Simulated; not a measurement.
`[CH3][AlH][Te][SiH3]` + `C[NH][AlH][OH]` → `C[NH][AlH][O][SiH3]` + `[CH3][AlH][TeH]`  (ligand exchange at the Si–Te bond)

Program: an electronic-structure code. Geometries: PBE0-D4/def2-TZVP. ΔE: electronic, gas phase. CCSD(T)/CBS adds triple-zeta CCSD(T) − MP2 to the extrapolated MP2 energy (def2 sets, frozen cores). Functionals use def2-TZVPP. B3LYP here is the variant with VWN-RPA as its local correlation; programs differ in this. def2 core potentials past Kr. For Te outer-core shells are correlated without core-valence functions, which leaves a few kJ/mol of doubt a bond. Each species was taken in one conformer, which may not be the lowest.

`[CH3][AlH][Te][SiH3]`:

Z-matrix (Å, degrees):
```
C
Al 1 1.948
H 1 1.095 2 109.8
H 1 1.095 2 109.9 3 117.0
H 1 1.091 2 114.3 3 -121.3
Te 2 2.532 1 122.7 3 117.6
H 2 1.585 1 122.5 3 -62.3
Si 6 2.494 2 93.5 1 0.2
H 8 1.484 6 107.1 2 179.7
H 8 1.485 6 111.2 2 60.4
H 8 1.485 6 111.2 2 -61.0
```

`C[NH][AlH][OH]`:

Cartesian coordinates in Å:
```
C -0.638 -1.270 -0.089
N 0.161 -0.267 -0.755
Al 0.750 1.291 -0.160
O 0.409 1.836 1.409
H -0.122 -2.234 -0.010
H -0.869 -0.950 0.931
H -1.597 -1.447 -0.592
H 0.395 -0.537 -1.699
H 1.616 2.210 -1.098
H -0.105 1.368 2.063
```

`C[NH][AlH][O][SiH3]`:

Z-matrix (Å, degrees):
```
C
N 1 1.448
H 1 1.096 2 112.3
H 1 1.092 2 109.9 3 -119.2
H 1 1.096 2 112.3 3 121.6
Al 2 1.762 1 128.8 3 119.1
H 2 1.009 1 112.2 3 -60.8
O 6 1.686 2 118.6 1 0.0
H 6 1.573 2 120.7 1 -180.0
Si 8 1.619 6 169.2 2 -0.7
H 10 1.488 8 110.3 6 -117.8
H 10 1.490 8 110.7 6 2.1
H 10 1.488 8 110.3 6 122.0
```

`[CH3][AlH][TeH]`:

Z-matrix (Å, degrees):
```
C
Al 1 1.947
H 1 1.092 2 113.0
H 1 1.095 2 110.5 3 121.1
H 1 1.095 2 110.4 3 -121.1
Te 2 2.533 1 118.5 3 -0.3
H 2 1.584 1 123.8 3 179.7
H 6 1.657 2 91.2 1 179.9
```

```
             level  ΔE (kJ/mol)  difference from CCSD(T)/CBS
            PBE-D4        -33.5                         14.4
           PBE0-D4        -38.6                          9.3
          B3LYP-D4        -54.4                         -6.5
            r2SCAN        -48.6                         -0.7
             B3LYP        -59.6                        -11.7
    MP2/def2-TZVPP        -46.8                          1.1
SCS-MP2/def2-TZVPP        -56.2                         -8.3
   CCSD/def2-TZVPP        -58.8                        -10.9
     HF/def2-QZVPP        -80.2                        -32.3
SCS-MP2/def2-QZVPP        -53.6                         -5.7
       CCSD(T)/CBS        -47.9                            0
```

Largest T1 diagnostic among the species: 0.011.

In def2-TZVPP, CCSD(T) changes the Hartree–Fock value by +24.1 kJ/mol (the triples alone add +4.7 kJ/mol) and MP2 changes it by +31.4 kJ/mol. From PBE to PBE0 (25 % exact exchange), in def2-TZVPP and without D4, ΔE moves by −4.7 kJ/mol. The D4 term adds +5.2 kJ/mol with B3LYP and +2.7 kJ/mol with PBE0; it sums over pairs of atoms, weighted by their polarisabilities, and B3LYP, whose exchange is more repulsive, gets the larger term.

CCSD(T)/CBS has its own doubt, a few kJ/mol and more with outer-core shells, so smaller differences from it don't rank the levels.

Wall-clock times of runs on species here (8 to 13 atoms): PBE-D4/def2-TZVPP single point (4 runs), 2.6 to 3.5 s each on 2 to 4 threads; PBE0-D4/def2-TZVPP single point (4 runs), 2.9 to 5.5 s each on 2 to 4 threads; B3LYP-D4/def2-TZVPP single point (4 runs), 4.5 to 8 s each on 2 to 4 threads; PBE0-D4/def2-TZVP relaxation (4 runs), 22 s to 1.9 min each on 2 to 4 threads; PBE0-D4/def2-TZVP vibrational analysis (2 runs), 1.9 to 2.1 min each on 2 threads; CCSD(T)/def2-TZVPP single point (4 runs), 86 s to 4.3 min each on 2 to 4 threads. They ran on Arm Neoverse V1 or Arm Neoverse V2. The hosts were shared with other jobs. The program was a development build.
